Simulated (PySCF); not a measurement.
H$_{4}$AsSi (SMILES [SiH3][AsH]), doublet, at a GFN2-xTB geometry; HF/def2-SV(P) in PySCF.

Starting point, a job that works:

The PySCF input:
```python
from pyscf import gto, scf

mol = gto.M(
    atom='''
Si   -1.403295   -0.534621    0.038975
As    0.728614    0.324234   -0.023354
H    -1.673133   -1.318331    1.252156
H    -2.368384    0.569103    0.005921
H    -1.705114   -1.414749   -1.098573
H     1.348493   -1.051041    0.065542
''',
    basis='def2-sv(p)',
    charge=0,
    spin=1,
    verbose=4,
)

mf = scf.UHF(mol)
mf.kernel()
mf.analyze()
```

It converges to -2525.06745 Eh.

Edit:
```diff
 mf = scf.UHF(mol)
-mf.kernel()
-mf.analyze()
+mf.kernel
+print('E =', mf.e_tot)
```

Task: What does the program do after this edit?

Result: mf.kernel was named but not called. No SCF is run; the script ends without an error and prints an energy of 0.

Edit:
```diff
     atom='''
-Si   -1.403295   -0.534621    0.038975
-As    0.728614    0.324234   -0.023354
-H    -1.673133   -1.318331    1.252156
-H    -2.368384    0.569103    0.005921
-H    -1.705114   -1.414749   -1.098573
-H     1.348493   -1.051041    0.065542
+Si   -1.40329534   -0.53462063    0.03897477
+As    0.72861432    0.32423351   -0.02335434
+H    -1.67313328   -1.31833068    1.25215617
+H    -2.36838393    0.56910308    0.00592110
+H    -1.70511391   -1.41474898   -1.09857261
+H    -1.70511391   -1.41474898   -1.09857261
+H     1.34849332   -1.05104054    0.06554169
 ''',
```

Task: What happens when this is run?

Result: The line of atom 5 was pasted twice. The program stops before any SCF cycle: `RuntimeError: Electron number 52 and spin 1 are not consistent`.

Edit:
```diff
 ''',
-    basis='def2-sv(p)',
+    basis='def2-sv()',
     charge=0,
```

Task: What happens when this is run?

Result: The basis name is misspelt as def2-sv(). The program stops before any SCF cycle: `pyscf.lib.exceptions.BasisNotFoundError: def2-sv()`.

Edit:
```diff
 mf = scf.UHF(mol)
+mf.max_cycles = 200
+mf.conv_tol = 1e-2
 mf.kernel()
```

Task: Predict the outcome of the edited job.

Result: mf.max_cycles is no attribute (max_cycle is), and conv_tol is loose. The run ends without an error, but with the wrong result: -2525.06734 Eh against -2525.06745 Eh for the correct input (0.068 kcal/mol).
